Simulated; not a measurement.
Compare A (`CN1BC1`) with its isomer B (`[BH3-]C#[N+]C`).

Computed with an electronic-structure code on PBE0-D4/def2-TZVP structures; ΔE is electronic, products minus reactants. CCSD(T)/CBS adds triple-zeta CCSD(T) − MP2 to the extrapolated MP2 energy (def2 sets, frozen cores). Functionals use def2-TZVPP. B3LYP here is the variant with VWN-RPA as its local correlation; programs differ in this.

A:

```xyz
10

C     0.5878    0.5997    1.1130
N     0.1557   -0.1845    0.0094
B     0.1339   -1.1999   -0.8647
C    -0.9113   -0.0441   -0.9840
H     0.8884    1.6006    0.7852
H    -0.2165    0.7148    1.8472
H     1.4394    0.1197    1.5986
H     0.6521   -2.2171   -1.1785
H    -0.7957    0.7633   -1.7096
H    -1.9337   -0.1525   -0.6166
```

B:

```xyz
10

B    -0.541   -1.066    1.691
C    -0.140   -0.275    0.438
N     0.162    0.320   -0.505
C     0.530    1.043   -1.655
H    -0.240   -0.372    2.638
H    -1.738   -1.245    1.606
H     0.089   -2.100    1.651
H     1.014    1.976   -1.363
H     1.223    0.451   -2.254
H    -0.358    1.268   -2.247
```

Which isomer does CCSD(T)/CBS put lower? Give the gap. (Best estimate.)

The calculation gave: A, by 6.4 kcal/mol.

Give E(B) − E(A) in kcal/mol with CCSD(T)/def2-SVP, r2SCAN-D4, CCSD(T)/def2-TZVPP, BLYP-D4, B3LYP-D4, B2PLYP, PBE-D4. (Estimate.)

The calculation gave: CCSD(T)/def2-SVP 6.0, r2SCAN-D4 3.6, CCSD(T)/def2-TZVPP 4.7, BLYP-D4 -0.2, B3LYP-D4 2.8, B2PLYP 3.3, PBE-D4 3.8. The order is the other way round with BLYP-D4.

Does the order hold for the free energy at 298.15 K (harmonic terms from PBE0-D4)? (An estimate is asked.)

Computed: Yes: G(B) − G(A) = +2.2 kcal/mol. Modes under 60 cm⁻¹, often nearly free rotors, make the harmonic entropy too high.

Largest T1 diagnostic: 0.014.

From PBE to PBE0 (25 % exact exchange), in def2-TZVPP and without D4, E(B) − E(A) moves by +3.3 kcal/mol. In def2-TZVPP, CCSD(T) changes the Hartree–Fock value by +1.6 kcal/mol (the triples alone add −0.7 kcal/mol) and MP2 changes it by +2.8 kcal/mol.

Wall-clock times of runs on species here (10 atoms): BLYP-D4/def2-TZVPP single point (2 runs), 1.1 to 2.1 s each; PBE-D4/def2-TZVPP single point (2 runs), 1.4 to 2.3 s each; CCSD(T)/def2-SVP single point (2 runs), 1.8 to 3.3 s each; r2SCAN-D4/def2-TZVPP single point (2 runs), 2.4 to 4 s each; PBE0-D4/def2-TZVP relaxation (2 runs), 12 to 43 s each; PBE0-D4/def2-TZVP vibrational analysis (2 runs), 62 s to 1.7 min each. They ran on 2 to 4 threads of Arm Neoverse V1 or Arm Neoverse V2. The hosts were shared, so the times are rough. The program was a development build.
